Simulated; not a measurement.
Species: Pb4+. Configuration: [Kr] 4d10 4f14 5s2 5p5 5d10 5f1 (not the ground configuration). Method: Dirac Kohn-Sham, XLYP, spin-unpolarised, spherical densities, finite nucleus; open shells are shared between the two j in proportion to 2j + 1; Fermi nuclear charge, rms radius 5.5012 fm; computed with a radial shooting solver on a logarithmic mesh with Libxc functionals.

Radial electron density D(r) = 4 pi r^2 rho(r):

```
   r/bohr * D(r) (the largest magnitude, 151, reaches the edge; | marks zero)
0.0008312 |   *
 0.001127 |    *
 0.001539 |       *
 0.002086 |            *
 0.002827 |                 *
 0.003831 |                        *
 0.005192 |                                *
 0.007093 |                                       *
 0.009613 |                                          *
  0.01303 |                                          *
  0.01766 |                                       *
  0.02393 |                                      *
  0.03243 |                                             *
  0.04431 |                                                      *
  0.06005 |                                                    *
  0.08138 |                                            *
   0.1103 |                                               *
   0.1495 |                                                   *
   0.2042 |                                   *
   0.2768 |                              *
   0.3751 |                                  *
   0.5083 |                     *
   0.6889 |          *
   0.9412 |       *
    1.276 |    *
    1.729 | *
    2.343 *
    3.175 *
    4.338 *
    5.879 *
    7.968 *
```

D(r) has 4 maxima, at r = 0.0108, 0.0496, 0.137, 0.352 bohr, and minima at 0.0212, 0.0882, 0.251 bohr, inside which lie 2.03, 11.05, 30.16 electrons.

The run behind this took 0.26 s (wall time) on one thread (processor not recorded).
